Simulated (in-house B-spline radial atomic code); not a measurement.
## One electron outside the [Rn] 5f14 core: Mt⁸⁺

Computed with a B-spline radial code for spherical atoms, no-pair Dirac-Coulomb Hamiltonian, finite nucleus. Rungs: frozen-core Dirac-Hartree-Fock (DHF); Brueckner orbitals from the second-order correlation potential; the same with the Coulomb interaction screened by the core and the hole-particle interaction summed; Breit and QED terms from differences of relaxed Dirac-Fock atoms, where computed. Partial waves beyond l = 6 are extrapolated. The tables show a selection of states; those near core-excited levels, with erratic corrections or far from their DHF start are never shown.

Command:
```bash
python run_mb.py task.json out
```
Settings (nuclear radius in fm, box in bohr, cutoff in hartree):
```
basis_form          2
Z                   109
core_configuration  [Rn] 5f14
rms_radius          6.01962
mass_number         277
speed_of_light      137.036
box_radius          38.133
lmax                6
intervals           66
virtual_cutoff      23762.0
```

Time taken, with all properties: 8.2 min on 1 thread of Intel(R) Xeon(R) Platinum 8375C CPU @ 2.90GHz, with other jobs on the host.

Removal energies (eV):

```csv
state,DHF,second order,screened,Breit + QED,final
6d3/2,108.411,110.786,110.364,-0.0371,110.327
6d5/2,105.053,?,?,?,?
7s1/2,95.8126,?,?,?,?
7p1/2,83.9742,86.2687,85.6321,-0.159,85.4727
7p3/2,74.6373,76.2411,75.7988,-0.0592,75.7396
```

Question: What does correlation do to 6d5/2?

Answer: It adds 1.905 eV to the removal energy in second order and 1.656 eV with screening; Breit and QED add -0.00238 eV, for a final 106.707 eV.

Question: What does correlation do to 7s1/2?

Answer: It adds 2.392 eV to the removal energy in second order and 1.716 eV with screening; Breit and QED add -0.196 eV, for a final 97.3322 eV.

Question: How does the lowest state compare with the NIST ionisation energy?

Answer: 6d3/2 is bound by 110.3 eV, without recoil; NIST lists 109 ± 2.2 eV (tabulated theory), a difference of +1.3 eV.

Electric-dipole lines from 6d3/2 (reduced matrix elements in atomic units, length form, static core polarisation, sign of DHF taken positive):

| upper | DHF | + core polarisation | + Brueckner | λ (nm) | A (s⁻¹) |
| --- | --- | --- | --- | --- | --- |
| 7p1/2 | 1.377 | 1.145 | 1.131 | 49.884 | 1.04e+10 |

Magnetic hyperfine constants per unit nuclear g factor (MHz, nucleus as a uniformly magnetised ball; they apply to isotopes with nuclear spin):

```
state     DHF  + core polarisation  + Brueckner
7s1/2  244000               267200       273600
7p1/2   80150                88000        94340
7p3/2    2913                 3786         4050
```

Question: What is the static scalar polarisability of 6d3/2?

Answer: 2.393 bohr³: 1.891 from the core and 0.5015 from the valence electron, Pauli blocking included.
